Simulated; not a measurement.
Reactions of Cl2H4OSi2, SMILES `[SiH3]O[SiH](Cl)Cl`.

Isolated molecules relaxed with PBE0-D4/def2-TZVP; ΔE leaves out vibrations. CCSD(T)/CBS is the MP2 limit (def2-TZVPP, def2-QZVPP) plus CCSD(T) − MP2 in def2-TZVPP, frozen cores. This one scheme is used for every species. For Ge, Mg outer-core shells are correlated without core-valence functions, which leaves a few kJ/mol of doubt a bond. Scalar relativity is left out up to krypton. One conformer a species, not always the lowest.

(1) Order these by ΔE at CCSD(T)/CBS, lowest first. (Estimate.)
A. `[SiH3]O[SiH](Cl)Cl` + `C[O][GeH]([OH])[Cl]` → `C[O][Ge]([OH])([SiH3])[Cl]` + `O[SiH](Cl)Cl`
B. `[SiH3]O[SiH](Cl)Cl` + `O[Si](Cl)(Cl)Cl` → `Cl[SiH](Cl)Cl` + `O[Si](Cl)(Cl)O[SiH3]`
C. `[SiH3]O[SiH](Cl)Cl` + `O[SiH3]` → `[SiH3]O[SiH](Cl)O[SiH3]` + HCl
D. `[SiH3]O[SiH](Cl)Cl` + `C[CH2][Mg][O]C` → `CO[SiH](Cl)O[SiH3]` + `C[CH2][Mg][Cl]`
E. `[SiH3]O[SiH](Cl)Cl` + CH₃OH → `CO[SiH](Cl)O[SiH3]` + HCl
F. `[SiH3]O[SiH](Cl)Cl` + `CO[SiH2]N` → `CO[SiH](N)[SiH3]` + `O[SiH](Cl)Cl`
G. `[SiH3]O[SiH](Cl)Cl` + NH₃ → `N[SiH](Cl)O[SiH3]` + HCl
H. `[SiH3]O[SiH](Cl)Cl` + `F[SiH2]F` → `F[SiH](F)[SiH](Cl)Cl` + `O[SiH3]`

Largest T1 diagnostic: 0.012, for `CO[SiH](N)[SiH3]`.

## Answers

(1) D (-96.7 kJ/mol), C (-32.5 kJ/mol), E (-14.2 kJ/mol), B (-4.8 kJ/mol), G (+35.3 kJ/mol), A (+82.3 kJ/mol), F (+111.9 kJ/mol), H (+151.1 kJ/mol).

Wall-clock times of runs on species here: PBE0-D4/def2-TZVP vibrational analysis (13 runs), 1.5 s to 3.1 min each. They ran on 2 to 4 threads of various AMD EPYC, Arm Neoverse and Intel Xeon processors (where recorded), plus one NVIDIA H100 GPU for one of the runs. Some shared hosts and GPUs; development build.
